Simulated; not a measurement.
A nudged elastic band was laid between two geometries of BH8NOSi (12 atoms, charge 0, multiplicity 1).

Method: RKS PBE-D4/6-31G*.

| Property | Result |
| --- | --- |
| movable images | 5 |
| climbing image | yes |
| spring | 5.0 eV/Å² |
| optimiser | quadratic models (default) |
| start path | through a guess of the saddle point |
| force threshold | 0.03 eV/Å |
| iteration limit | 60 |
| end points | relaxed |

Image 0:

```xyz
12
Properties=species:S:1:pos:R:3
B 0.007 0.160 0.415
O -0.804 0.032 1.595
H -1.744 0.116 1.355
H 1.053 -0.468 0.466
H -0.573 0.118 -0.672
N 0.593 1.811 0.477
H 1.506 1.878 0.006
Si -0.660 2.895 -0.255
H -0.505 2.775 -1.733
H -1.992 2.429 0.224
H -0.445 4.320 0.166
H 0.746 1.974 1.481
```

Image 6:

```xyz
12
Properties=species:S:1:pos:R:3
B 0.406 0.454 0.092
O -0.613 -0.222 1.621
H -1.487 -0.408 1.217
H 1.415 -0.189 0.259
H -0.382 0.115 -0.769
N 0.444 1.888 0.412
H 1.293 2.227 0.870
Si -0.555 3.092 -0.374
H -1.959 2.566 -0.454
H -0.556 4.349 0.453
H -0.127 3.472 -1.766
H -0.698 0.699 1.964
```

Question: Which bonds break or form, and what moves?

Answer: Bonds broken: B1–O2, N6–H12. Bonds formed: O2–H12. BH8NOSi becomes BH6NSi + H2O.

Question: What energy profile does the band end with?

Answer: The run converged. The highest image is number 3 of 0 to 6, 0.73 eV above the first end and 0.25 eV above the last; the last end lies 0.48 eV above the first. A vibrational analysis at the climbing image gives one clearly imaginary mode, 1075i cm⁻¹: a first-order saddle point. The orbitals stay closed-shell, which can raise the energy where a bond breaks towards radicals; this wasn't checked here.

| image | path coordinate (Å) | energy (eV) | B1–O2 (Å) | N6–H12 (Å) | O2–H12 (Å) |
| --- | --- | --- | --- | --- | --- |
| 0 | 0.00 | 0.00 | 1.44 | 1.03 | 2.49 |
| 1 | 0.72 | 0.02 | 1.44 | 1.03 | 2.37 |
| 2 | 1.45 | 0.09 | 1.46 | 1.04 | 2.04 |
| 3 | 2.17 | 0.73 | 1.62 | 1.37 | 1.20 |
| 4 | 3.73 | 0.50 | 2.08 | 2.42 | 0.98 |
| 5 | 5.29 | 0.50 | 2.11 | 2.43 | 0.98 |
| 6 | 6.84 | 0.48 | 1.96 | 2.26 | 0.99 |

Question: What is the geometry of the highest image?

Answer: 
```xyz
12
Properties=species:S:1:pos:R:3
B 0.144 0.269 0.243
O -0.357 0.079 1.775
H -1.327 -0.064 1.771
H 1.168 -0.350 0.072
H -0.779 0.052 -0.521
N 0.380 1.826 0.489
H 1.366 2.083 0.602
Si -0.597 2.975 -0.445
H -0.346 2.891 -1.921
H -2.033 2.653 -0.170
H -0.301 4.375 0.012
H -0.137 1.252 1.620
```

Question: What are the harmonic wavenumbers there?

Answer: 1075i, 114, 138, 202, 474, 567, 636, 669, 692, 743, 764, 788, 888, 903, 925, 936, 972, 1015, 1141, 1175, 1187, 1522, 1777, 2177, 2188, 2204, 2476, 2573, 3458, 3647 cm⁻¹.

Run time: 2.6 min on 1 thread of AMD EPYC 9R45 96-Core Processor (Zen 5), with other jobs on the host, peak memory 0.14 GiB.
